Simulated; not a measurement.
Species: Fr XVI. Configuration: [Xe] 4f14 5d4. All-electron calculation, Dirac Kohn-Sham, PBE, spin-unpolarised, spherical densities, finite nucleus; open shells fill j = l - 1/2 first; Fermi nuclear charge, rms radius 5.6951 fm. Program: a radial shooting solver on a logarithmic mesh with Libxc functionals.

Normalised radial functions P(r) = r R(r) (large component), r in bohr:

r          4f5/2    5s1/2    5d3/2
0.001487  0.0000   0.1596   0.0001
0.001952  0.0000   0.1872   0.0002
0.002562  0.0000   0.2156   0.0004
0.003362  0.0000   0.2424   0.0008
0.004413  0.0000   0.2631   0.0015
0.005747  0.0000   0.2714   0.0029
0.007543  0.0001   0.2590   0.0056
0.009901  0.0003   0.2149   0.0107
0.013     0.0008   0.1291   0.0203
0.01706   0.0020  -0.0021   0.0381
0.02221   0.0049  -0.1618   0.0683
0.02916   0.0122  -0.3229   0.1200
0.03827   0.0292  -0.4111   0.1993
0.05023   0.0669  -0.3411   0.3060
0.06593   0.1449  -0.0678   0.4202
0.08585   0.2863   0.3139   0.4871
0.1127    0.5285   0.5776   0.4270
0.1479    0.8746   0.4098   0.1632
0.1942    1.2699  -0.2099  -0.2672
0.2548    1.5825  -0.7838  -0.6406
0.3345    1.6533  -0.6394  -0.6356
0.4356    1.4259   0.2513  -0.1355
0.5717    0.9810   1.1980   0.6435
0.7504    0.5184   1.4032   1.1882
0.985     0.1966   0.9039   1.1562
1.293     0.0483   0.3336   0.6961
1.684     0.0072   0.0694   0.2613
2.21      0.0005   0.0063   0.0510
2.9       0.0000   0.0002   0.0044

4f5/2: eigenvalue -526.05 eV, 0 radial nodes, <r> = 0.390 bohr, 90 % of the charge inside 0.609 bohr. 5s1/2: eigenvalue -486.47 eV, 4 radial nodes at r = 0.0170, 0.0693, 0.179, 0.409 bohr, <r> = 0.729 bohr, 90 % of the charge inside 1.02 bohr. 5d3/2: eigenvalue -312.48 eV, 2 radial nodes at r = 0.165, 0.458 bohr, <r> = 0.902 bohr, 90 % of the charge inside 1.29 bohr.

Time and hardware: the run behind this needed 0.16 s (wall time) on one thread (processor not recorded).
